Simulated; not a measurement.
Results of a calculation; reference values are marked as such.
Fr III, 85 electrons, occupied as [Hg] 6p3 7s2 (not the ground configuration).

Code: a radial shooting solver on a logarithmic mesh with Libxc functionals. Model: scalar-relativistic Kohn-Sham, exchange-only r2SCAN, spin-unpolarised, spherical densities, finite nucleus; meta-GGA in the generalised Kohn-Sham scheme; Fermi nuclear charge, rms radius 5.6951 fm.

Energy parts (Ry):
| part | energy |
|---|---|
| total | -48487.6033 |
| kinetic | 55791.3008 |
| electron-nucleus | -121622.2928 |
| Hartree | 18187.4253 |
| exchange | -844.0367 |

Orbitals (lengths in bohr, moments of r in powers of bohr):
1s: occ. 2; eigenvalue (Ry) -7456.771; <r^2> 0.0003057; <1/r> 111.3
2s: occ. 2; eigenvalue (Ry) -1368.183; <r^2> 0.004599; <1/r> 26.23
2p: occ. 6; eigenvalue (Ry) -1157.037; <r^2> 0.004006; <1/r> 22.50
3s: occ. 2; eigenvalue (Ry) -339.8643; <r^2> 0.02944; <1/r> 9.714
3p: occ. 6; eigenvalue (Ry) -280.1074; <r^2> 0.03100; <1/r> 8.648
3d: occ. 10; eigenvalue (Ry) -223.5412; <r^2> 0.02577; <1/r> 8.063
4s: occ. 2; eigenvalue (Ry) -84.21100; <r^2> 0.1382; <1/r> 4.206
4p: occ. 6; eigenvalue (Ry) -64.56165; <r^2> 0.1593; <1/r> 3.751
4d: occ. 10; eigenvalue (Ry) -43.12298; <r^2> 0.1762; <1/r> 3.382
4f: occ. 14; eigenvalue (Ry) -19.89157; <r^2> 0.1864; <1/r> 3.018
5s: occ. 2; eigenvalue (Ry) -18.35160; <r^2> 0.6333; <1/r> 1.829
5p: occ. 6; eigenvalue (Ry) -12.56089; <r^2> 0.8082; <1/r> 1.584
5d: occ. 10; eigenvalue (Ry) -6.07205; <r^2> 1.204; <1/r> 1.278
6s: occ. 2; eigenvalue (Ry) -3.69935; <r^2> 3.239; <1/r> 0.7663
6p: occ. 3; eigenvalue (Ry) -2.33411; <r^2> 4.825; <1/r> 0.6203
7s: occ. 2; eigenvalue (Ry) -1.06155; <r^2> 16.60; <1/r> 0.3261

The highest occupied level is 7s at -14.443 eV. The electron density at the nucleus is 4.458e+06 e/bohr^3 (large components only). Summed over all electrons, <r^2> = 78.45 bohr^2, which gives a Langevin (diamagnetic) susceptibility term of -62.1 x 10^-6 cm^3/mol. The density falls to 0.001 e/bohr^3 at r = 5.14 bohr.

The run behind this took 0.19 s of wall time on one thread (processor not recorded).
